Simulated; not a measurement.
All-electron atom: Pa3+ in [Rn] 5f2 (the NIST ground configuration).

Calculated with a radial shooting solver on a logarithmic mesh with Libxc functionals: Dirac Kohn-Sham, PBE, spin-unpolarised, spherical densities, point nucleus; open shells fill j = l - 1/2 first.

Energy parts (hartree):
total: -27300.7050
kinetic: 33308.5364
electron-nucleus: -70273.0127
Hartree: 10132.3318
exchange-correlation: -468.5605

Orbitals (lengths in bohr, moments of r in powers of bohr; r(90%) holds 90 % of the orbital's charge):
orbital  occ.  eigenvalue (hartree)  r(90%)       <r^4>   <1/r>      <r>
1s1/2       2             -4145.911  0.0256   2.070e-07   120.7  0.01386
2s1/2       2             -771.6812  0.0908  0.00002827   30.41  0.05744
2p1/2       2             -743.6697  0.0788  0.00001625   30.30  0.04660
2p3/2       4             -610.3574  0.0922  0.00003017   22.50  0.05670
3s1/2       2             -194.6251   0.221    0.001007   11.07   0.1495
3p1/2       2             -181.9427   0.213   0.0008569   10.96   0.1406
3p3/2       4             -151.3148   0.238    0.001346   8.902   0.1588
3d3/2       4             -131.2356   0.213   0.0008547   8.805   0.1370
3d5/2       6             -124.9896   0.220   0.0009731   8.386   0.1424
4s1/2       2             -49.81062   0.466     0.02059   4.739   0.3256
4p1/2       2             -44.12440   0.470     0.02107   4.624   0.3242
4p3/2       4             -36.18552   0.521     0.03182   3.916   0.3605
4d3/2       4             -27.12992   0.531     0.03371   3.735   0.3579
4d5/2       6             -25.66642   0.546     0.03781   3.588   0.3688
4f5/2       6             -13.77805   0.559     0.04149   3.315   0.3597
4f7/2       8             -13.40083   0.567     0.04389   3.260   0.3651
5s1/2       2             -11.58451   0.964      0.3813   2.090   0.6827
5p1/2       2              -9.40286    1.01      0.4630   1.976   0.7118
5p3/2       4              -7.55701    1.13      0.7066   1.716   0.7910
5d3/2       4              -4.37494    1.30       1.239   1.491   0.8917
5d5/2       6              -4.10305    1.34       1.407   1.436   0.9202
5f5/2       2              -0.89626    2.38       14.22  0.8966    1.479
5f7/2       0              -0.86875    2.44       15.71  0.8752    1.514
6s1/2       2              -2.47953    2.13       9.106  0.8819    1.506
6p1/2       2              -1.85202    2.40       14.43  0.7829    1.677
6p3/2       4              -1.54234    2.70       23.11  0.6815    1.887

The highest occupied level is 5f5/2 at -24.389 eV. The density falls to 0.001 e/bohr^3 at r = 3.65 bohr. Summed over all electrons, <r^2> = 52.22 bohr^2, which gives a Langevin (diamagnetic) susceptibility term of -41.4 x 10^-6 cm^3/mol.

Time and hardware: the run behind this took 0.21 s of wall time on one thread (processor not recorded).
